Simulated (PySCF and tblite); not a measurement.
The numbers below are computed, except where a source is named.
4 constitutional isomers of C5H8O4:

| isomer | SMILES |
| --- | --- |
| A | [CH2:1]=[C:2]([O:3][CH3:4])[O:5][C:6](=[O:7])[O:8][CH3:9] |
| B | [CH3:1][O:2][CH2:3][CH2:4][C:5](=[O:6])[O:7][CH:8]=[O:9] |
| C | [CH3:1][O:2][C:3](=[O:4])[CH2:5][O:6][C:7]([CH3:8])=[O:9] |
| D | [CH3:1][O:2][C:3](=[O:4])[CH2:5][C:6](=[O:7])[O:8][CH3:9] |

Protocol: conformer search, at most 4 conformers an isomer, GFN2-xTB geometries, energies CAM-B3LYP/pcSseg-1 (IEF-PCM, chloroform) (D3(BJ) added where defined), weights at 298.15 K with GFN2-xTB thermal terms. Programs: PySCF with density fitting and tblite.

(1) Rank the isomers by free energy at 298.15 K.

The conformer set may be incomplete (the search or the number kept was capped). At least one structure keeps an imaginary mode at the tight-binding level.

Results:

(1) 
| isomer | ΔG (kcal/mol) | ΔE, lowest conformer | conformers | largest weight % | rms dipole (D) |
| --- | --- | --- | --- | --- | --- |
| C | 0.0 | 0.0 | 2 | 55 | 2.90 |
| D | 2.7 | 2.2 | 2 | 97 | 2.04 |
| B | 20.6 | 20.7 | 4 | 52 | 4.22 |
| A | 31.5 | 30.7 | 2 | 100 | 0.84 |

Timing: the calculation behind this (17 atoms in its input) took 15 min of wall time on one thread of Arm Neoverse V1, with a peak memory of 1.1 GiB. The host was shared with other jobs.
